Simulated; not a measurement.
Species: Np+. Configuration: [Rn] 5f4 6d1 7p1 (not the ground configuration). Method: scalar-relativistic Kohn-Sham, PBE, spin-polarised, spherical densities, finite nucleus; open shells are filled with parallel spins first (spin-orbit coupling, left out, can overturn this in heavy ions); Fermi nuclear charge, rms radius 5.7436 fm; computed with a radial shooting solver on a logarithmic mesh with Libxc functionals.

Unscreened Slater integrals over Kohn-Sham orbitals (cm^-1). They are taken over the spin-up orbitals.

integral    value
F0(7p,7p)   41151
F2(7p,7p)   22804
F0(7p,6d)   48571
F2(7p,6d)   19248
G1(7p,6d)   12399
G3(7p,6d)  9203.4
F0(7p,5f)   52565
F2(7p,5f)  9622.1
G2(7p,5f)  2559.1
G4(7p,5f)  2289.8
F0(7p,6p)   51547
F2(7p,6p)   12367
G0(7p,6p)  2124.7
G2(7p,6p)  2949.2
F0(6d,6d)   70640
F2(6d,6d)   37024
F4(6d,6d)   24477
F0(6d,5f)   87107
F2(6d,5f)   29564
F4(6d,5f)   16047
G1(6d,5f)   18982
G3(6d,5f)   13767
G5(6d,5f)   10246
F0(6d,6p)   83764
F2(6d,6p)   38463
G1(6d,6p)   40708
G3(6d,6p)   25491
F0(5f,5f)  145690
F2(5f,5f)   71378
F4(5f,5f)   46151
F6(5f,5f)   33705
F0(5f,6p)  122910
F2(5f,6p)   56492
G2(5f,6p)   40294
G4(5f,6p)   29252
F0(6p,6p)  111820
F2(6p,6p)   61157

Derived for the open shells (J is the average intra-shell exchange parameter used in DFT+U). 5f: F4/F2 = 0.647, F6/F2 = 0.472, J = (286 F2 + 195 F4 + 250 F6)/6435 = 5880 cm^-1. 6d: Racah B = F2/49 - 5 F4/441 = 478.1 cm^-1, C = 35 F4/441 = 1943 cm^-1, C/B = 4.06, F4/F2 = 0.661, J = (F2 + F4)/14 = 4393 cm^-1. 7p: J = F2/5 = 4561 cm^-1.

Timing: the calculation behind this took 0.31 s on one thread (processor not recorded).
